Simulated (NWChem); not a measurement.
|  | SMILES | formula | geometry optimised at |
|---|---|---|---|
| A | C[SiH](F)F | CH4F2Si | PBE0/def2-SVP |
| B | O[Si@@H]1C=CO1 | C2H4O2Si | PBE0/def2-SVP |
| C | [SiH3][Be][SeH] | BeSiH4Se | PBE0/def2-SVP |
| D | F[Si](O)(Br)O | SiH2O2BrF | PBE-D3(BJ)/def2-SVP |

Rank by dipole moment, lowest first, as NWChem gives it at PBE0/pcseg-2. Flexible species stand in one conformer each, which need not be the lowest.

C (0.59 D), B (1.78 D), D (2.05 D), A (2.39 D)
